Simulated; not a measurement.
GaCNCl2⁺, that is GaCl2(CN) with one electron fewer. Total charge 1; doublet. Geometry PBE-D4/def2-SVP, that of the neutral singlet.

```xyz
5

Ga    0.571    0.079    0.030
Cl    1.707    0.370   -1.752
Cl    1.552    0.076    1.924
C    -1.334   -0.182   -0.071
N    -2.496   -0.343   -0.132
```

At PBE-D4/def2-TZVP an occupied level of the charge 1 doublet lies above an empty one (by up to 0.05 eV), so this SCF solution is probably not the lowest. At PBE-D4/def2-TZVP, r2SCAN-D4/def2-TZVP the gap within one spin of the charge 1 doublet nearly closes, so an electron or hole may be smeared out by delocalisation error.

**Question.** Estimate the α-spin orbital energies around the gap (eV) with PBE-D4/def2-TZVP, r2SCAN-D4/def2-TZVP, PBE0-D4/def2-TZVP.

**Answer.** 
| orbital | PBE-D4/def2-TZVP | r2SCAN-D4/def2-TZVP | PBE0-D4/def2-TZVP |
| --- | --- | --- | --- |
| HOMO−5 | -14.98 | -15.38 | -16.68 |
| HOMO−4 | -14.94 | -15.36 | -16.58 |
| HOMO−3 | -14.71 | -15.15 | -16.14 |
| HOMO−2 | -14.51 | -14.89 | -15.88 |
| HOMO−1 | -14.48 | -14.84 | -15.88 |
| HOMO | -14.26 | -14.77 | -15.67 |
| LUMO | -8.78 | -8.61 | -7.91 |
| LUMO+1 | -8.50 | -8.21 | -7.55 |
| LUMO+2 | -7.47 | -7.36 | -6.30 |
| LUMO+3 | -5.55 | -5.25 | -4.26 |
| LUMO+4 | -4.24 | -3.80 | -3.35 |
| LUMO+5 | -3.48 | -2.81 | -2.73 |
| β HOMO | -14.06 | -14.41 | -15.06 |
| β LUMO | -14.11 | -14.26 | -13.87 |

Wall times with 5 atoms in the input: PBE-D4/def2-TZVP single point, 3.1 s; PBE0-D4/def2-TZVP single point, 6 s; r2SCAN-D4/def2-TZVP single point, 6.5 s. They ran on 4 threads of Intel Xeon Platinum 8488C. Launch command: `dft run in.yaml --threads 4 --pin off --events-out ev --progress --plain --max-ram 3916MiB`. Each time covers all that its run computed. The hosts were shared, so the times are rough. The program was a development build.
